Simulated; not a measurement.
Series Nb(NEt)X3: r2SCAN-D4/def2-TZVP single points on relaxed structures, gas phase. Core potentials for Nb, no spin–orbit coupling. Binding counts from free atoms in the multiplicity of their measured ground term, without zero-point energy. Singlets are spin-restricted. The structures are stationary points that may keep the symmetry of their start. Remarks come from the PBE and PBE0 runs and from stability tests at other levels; not every state was tested. HOMO above LUMO (over both spins in singlets and doublets, within one spin in higher multiplets; at PBE or PBE0), or a gap under 0.15 eV within one spin, warns that the state may not be the lowest or that an electron is smeared out.

Problem. Estimate the order by LUMO (eV), lowest first.
A. Nb(NEt)F3 (C2H5F3NNb) (singlet)
B. Nb(NEt)(OMe)3 (C5H14NNbO3) (singlet)
C. Nb(NEt)Cl3 (C2H5Cl3NNb) (singlet)

Solution. C (-3.37), A (-2.32), B (-0.66).

In full:

```csv
species,atoms,state,geometry,HOMO (eV),LUMO (eV),gap (eV),vertical IE (eV),binding per atom (eV),lowest of the spins relaxed,point group (within 0.1 Å),remarks
Nb(NEt)F3 (C2H5F3NNb),12,singlet,PBE-D4/def2-SVP,-6.94,-2.32,4.62,9.78,4.47,"singlet, of singlet/triplet",Cs,–
Nb(NEt)Cl3 (C2H5Cl3NNb),12,singlet,B3LYP-D4/def2-SVP,-7.19,-3.37,3.81,9.61,4.12,"singlet, of singlet/triplet",–,gap within one spin near zero at PBE or PBE0 (+1 doublet)
Nb(NEt)(OMe)3 (C5H14NNbO3),24,singlet,r2SCAN-D4/def2-SVP,-5.98,-0.66,5.32,8.45,4.22,"singlet, of singlet/triplet",–,gap within one spin near zero at PBE or PBE0 (+1 doublet)
```

The gap (eV) runs from 3.81 (Nb(NEt)Cl3) to 5.32 (Nb(NEt)(OMe)3). The vertical IE (eV) runs from 8.45 (Nb(NEt)(OMe)3) to 9.78 (Nb(NEt)F3).

Run times: 16 of the runs behind this (inputs of 12 to 24 atoms) took 2.6 to 72 s of wall time each (median 8 s), on 2 to 4 threads of AMD EPYC 7R13 or Arm Neoverse V2, plus one NVIDIA H100 GPU for 6 of the runs. The hosts and some GPUs were shared, so the times are rough. The program was a development build.
